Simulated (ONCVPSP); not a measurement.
**Pseudopotential generation for Bi (Z = 83): ONCV, PBE, scalar-relativistic.**

Input for ONCVPSP 4.0.1:

```
# ATOM AND REFERENCE CONFIGURATION
# atsym  z   nc   nv     iexc    psfile
  Bi 83.00   12    3        4      upf
#
#   n    l    f
    1    0    2.00
    2    0    2.00
    2    1    6.00
    3    0    2.00
    3    1    6.00
    3    2   10.00
    4    0    2.00
    4    1    6.00
    4    2   10.00
    4    3   14.00
    5    0    2.00
    5    1    6.00
    5    2   10.00
    6    0    2.00
    6    1    3.00
#
# PSEUDOPOTENTIAL AND OPTIMIZATION
# lmax
    2
#
#   l,   rc,      ep,       ncon, nbas, qcut
    0    1.55    0.00    4    8    4.20
    1    2.35    0.00    4    9    2.90
    2    1.30    0.00    4    7    8.80
#
# LOCAL POTENTIAL
# lloc, lpopt,  rc(5),   dvloc0
    4    5    0.85    0.00
#
# VANDERBILT-KLEINMAN-BYLANDER PROJECTORs
# l, nproj, debl
    0    2    1.10
    1    2    3.40
    2    2    1.30
#
# MODEL CORE CHARGE
# icmod, fcfact, rcfact
    3    5.00    1.35
#
# LOG DERIVATIVE ANALYSIS
# epsh1, epsh2, depsh
   -2.00    5.00    0.02
#
# OUTPUT GRID
# rlmax, drl
    6.00    0.01
#
# TEST CONFIGURATIONS
# ncnf
    4
# nvcnf
#   n    l    f
    3
    5    2   10.00
    6    0    2.00
    6    1    2.00
#
    3
    5    2   10.00
    6    0    2.00
    6    1    1.00
#
    3
    5    2   10.00
    6    0    2.00
    6    1    0.00
#
    3
    5    2   10.00
    6    0    2.00
    6    1    2.50
#
```

Command:

```bash
oncvpsp.x < Bi.dat > Bi.out
```

Resulting log (shortened: citation, most of the input echo, consistency checks and plot data are left out):

```
ONCVPSP  (Optimized Norm-Conservinng Vanderbilt PSeudopotential)
scalar-relativistic version 4.0.1

#   n    l    f        energy (Ha)
    1    0    2.00    -3.3327542E+03
    2    0    2.00    -5.9879428E+02
    2    1    6.00    -5.1208138E+02
    3    0    2.00    -1.4454215E+02
    3    1    6.00    -1.1977608E+02
    3    2   10.00    -9.4941820E+01
    4    0    2.00    -3.3177485E+01
    4    1    6.00    -2.5065335E+01
    4    2   10.00    -1.5804416E+01
    4    3   14.00    -5.6076719E+00
    5    0    2.00    -5.7986858E+00
    5    1    6.00    -3.5227282E+00
    5    2   10.00    -9.9525491E-01
    6    0    2.00    -5.3201880E-01
    6    1    3.00    -1.6798113E-01

Reference configufation results
  iterations    22
  all-electron total energy (Ha)   -2.15307709D+04

Begin loop to  construct optimized pseudo wave functions
and semi-local pseudopoentials for all angular momenta

   Wellstate for l =  0  n =  7
     eigenvalue =   0.5680
     asymptotic potential =   1.0680
     half-point radius =  4.0387

Calculating optimized projector #   1

 for l=   0

    Fraction of norm inside rc  0.183178
    Optimizing pswf for qcut=   4.20 a_B^-1,  ecut=   8.84 Ha

optimize: ERROR ps0norm > uunorm, code will stop
```

The run stopped because the continuity conditions at rc already need more norm inside rc than the all-electron wave has, so norm conservation cannot be met.

The run took about 0.3 s on one core of a shared server CPU.
